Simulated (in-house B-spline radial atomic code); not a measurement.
**No V (No4+): [Rn] (5f5/2)3 (5f7/2)8 10s1 (an excited or competing configuration)**

Computed with a B-spline radial code for spherical atoms: Dirac-Hartree-Fock, average of the jj configuration, Fermi nucleus of rms radius 5.89892 fm.

Z_r = [3n² - l(l+1)]/(2<r>); Z_e = n√(-2ε); the last column is Slater's effective charge. Values are occupation-weighted means over j. An effective charge above Z reflects the relativistic contraction of the inner shells.

```json
{"shell": "1s", "electrons": "2", "ε (eV)": "-150460", "<r> (bohr)": "0.01162", "Z_r": "129.09", "Z_e": "105.16", "Slater": "101.70"}
{"shell": "2s", "electrons": "2", "ε (eV)": "-29534", "<r> (bohr)": "0.04783", "Z_r": "125.45", "Z_e": "93.18", "Slater": "97.85"}
{"shell": "2p", "electrons": "6", "ε (eV)": "-24241", "<r> (bohr)": "0.04588", "Z_r": "108.99", "Z_e": "84.42", "Slater": "97.85"}
{"shell": "3s", "electrons": "2", "ε (eV)": "-7836.3", "<r> (bohr)": "0.1252", "Z_r": "107.79", "Z_e": "72.00", "Slater": "90.75"}
{"shell": "3p", "electrons": "6", "ε (eV)": "-6360.2", "<r> (bohr)": "0.1308", "Z_r": "95.59", "Z_e": "64.86", "Slater": "90.75"}
{"shell": "3d", "electrons": "10", "ε (eV)": "-4987.6", "<r> (bohr)": "0.1217", "Z_r": "86.26", "Z_e": "57.44", "Slater": "80.85"}
{"shell": "4s", "electrons": "2", "ε (eV)": "-2209.3", "<r> (bohr)": "0.2699", "Z_r": "88.93", "Z_e": "50.97", "Slater": "74.25"}
{"shell": "4p", "electrons": "6", "ε (eV)": "-1715.1", "<r> (bohr)": "0.2922", "Z_r": "78.72", "Z_e": "44.91", "Slater": "74.25"}
{"shell": "4d", "electrons": "10", "ε (eV)": "-1200.9", "<r> (bohr)": "0.3049", "Z_r": "68.88", "Z_e": "37.58", "Slater": "62.85"}
{"shell": "4f", "electrons": "14", "ε (eV)": "-729.39", "<r> (bohr)": "0.2944", "Z_r": "61.15", "Z_e": "29.29", "Slater": "51.45"}
{"shell": "5s", "electrons": "2", "ε (eV)": "-580.95", "<r> (bohr)": "0.5493", "Z_r": "68.27", "Z_e": "32.67", "Slater": "44.35"}
{"shell": "5p", "electrons": "6", "ε (eV)": "-416.99", "<r> (bohr)": "0.6169", "Z_r": "59.17", "Z_e": "27.68", "Slater": "44.35"}
{"shell": "5d", "electrons": "10", "ε (eV)": "-236.4", "<r> (bohr)": "0.7152", "Z_r": "48.24", "Z_e": "20.84", "Slater": "30.85"}
{"shell": "6s", "electrons": "2", "ε (eV)": "-137.76", "<r> (bohr)": "1.179", "Z_r": "45.81", "Z_e": "19.09", "Slater": "14.90"}
{"shell": "6p", "electrons": "6", "ε (eV)": "-91.786", "<r> (bohr)": "1.412", "Z_r": "37.55", "Z_e": "15.58", "Slater": "14.90"}
{"shell": "5f", "electrons": "11", "ε (eV)": "-78.746", "<r> (bohr)": "0.9434", "Z_r": "33.39", "Z_e": "12.03", "Slater": "20.50"}
{"shell": "10s", "electrons": "1", "ε (eV)": "-9.4749", "<r> (bohr)": "10.84", "Z_r": "13.84", "Z_e": "8.34", "Slater": "5.00"}
```

The least bound orbital is 10s1/2 at -9.475 eV, and it is also the most diffuse (<r> = 10.84 bohr).

For the 1s electron the small component carries 16.3 % of the norm, the zero-frequency Breit interaction raises the level by 739.2 eV, self-energy by 541.2 eV, and vacuum polarisation lowers it by 159.3 eV.

Cost: the calculation behind this took 1.7 s on one thread (processor not recorded).
